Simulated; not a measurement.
Task: Name a neutral molecule of C, Cl, Si and H with HOMO energy (ωB97M-V/def2-TZVPP) between -10.45 and -10.15 eV and LUMO energy (B3LYP/def2-TZVPP) between -0.20 and 0.10 eV (PBE0-D4/def2-TZVP geometry).

Result: `CC(Cl)[SiH2]Cl` (-10.43 eV, -0.18 eV); `CC([SiH3])Cl` (-10.23 eV, -0.06 eV); `C[SiH2]CCl` (-10.24 eV, 0.05 eV); `CCC([SiH3])Cl` (-10.17 eV, 0.00 eV); `C[SiH](Cl)CCl` (-10.41 eV, -0.09 eV). Other molecules can fit too; these were computed, each in one conformer that needn't be the lowest.

B3LYP here is the variant with VWN-RPA as its local correlation; programs differ in this.

Wall-clock times of runs on species here: PBE0-D4/def2-TZVP vibrational analysis (4 runs), 95 s to 4 min each. They ran on 4 threads of Arm Neoverse V1 or Arm Neoverse V2. Shared hosts; development build.
